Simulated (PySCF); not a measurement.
Isomers of C3H6S. All species are isolated molecules in the gas phase. One relaxed conformer stands for each flexible species; it need not be the lowest. Strings in code marks are SMILES.

The brightest of the four lowest singlets (TDA) from two functionals at the same geometries (PBE0-D3(BJ)/def2-TZVP), both in PySCF: PBE-D3(BJ)/def2-TZVP and ωB97X-D3(BJ)/def2-TZVP. Excitations are Tamm–Dancoff values on a coarser integration grid. The basis has no diffuse functions, so Rydberg states are missing or too high.

```json
[
 {"species": "`S=C(C)C`", "PBE-D3(BJ)/def2-TZVP (eV)": "6.16", "ωB97X-D3(BJ)/def2-TZVP (eV)": "6.32"},
 {"species": "`C(/S)=C\\C` (C–C–S–H torsion 0°)", "PBE-D3(BJ)/def2-TZVP (eV)": "5.81", "ωB97X-D3(BJ)/def2-TZVP (eV)": "6.47"},
 {"species": "`C/C=C\\S` (C–C–S–H torsion 0°)", "PBE-D3(BJ)/def2-TZVP (eV)": "5.96", "ωB97X-D3(BJ)/def2-TZVP (eV)": "6.56"},
 {"species": "`C=C(C)S` (C–C–S–H torsion 0°)", "PBE-D3(BJ)/def2-TZVP (eV)": "5.73", "ωB97X-D3(BJ)/def2-TZVP (eV)": "6.53"}
]
```

Over these rows, drawn at random from the members with no instability flagged (it was tested for open shells, ions and some series alone), PBE minus ωB97X-D3(BJ): mean -0.55 eV, from -0.79 eV to -0.15 eV.
